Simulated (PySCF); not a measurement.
Zn(Et)2 (C4H10Zn), SMILES [Zn]([CH2]C)[CH2]C.

The structure is a stationary point at PBE-D3(BJ)/def2-SVP. The isomer is the one that the SMILES or the coordinates give; other isomers of the formula were not compared. One conformer was computed; it need not be the lowest.

Two levels are set side by side: TDDFT-PBE/def2-SVPD (PySCF) and TDDFT-LC-ωPBE/def2-SVPD (PySCF). Vertical, same geometry. The lowest singlet is HOMO→LUMO 100 % with PBE and HOMO→LUMO 91 % with the other functional; states are paired by order. Differences are taken from unrounded values.

| quantity | TDDFT-LC-ωPBE | TDDFT-PBE | TDDFT-PBE minus TDDFT-LC-ωPBE |
|---|---|---|---|
| lowest singlet excitation (eV) | 5.74 | 4.68 | -1.06 |
| lowest triplet excitation (TDA) (eV) | 5.48 | 4.51 | -0.96 |
| first bright state (f over 0.05) (eV) | 6.61 | 5.34 | -1.27 |
| its oscillator strength | 0.24 | 0.17 | -0.08 |

A lower first singlet is the usual sign of a functional without exact exchange. Differences between two approximate levels are no errors against the true value.

Rough cost on one machine, each run with all the roots and properties that it gave: TDDFT-LC-ωPBE against TDDFT-PBE about 10 times.
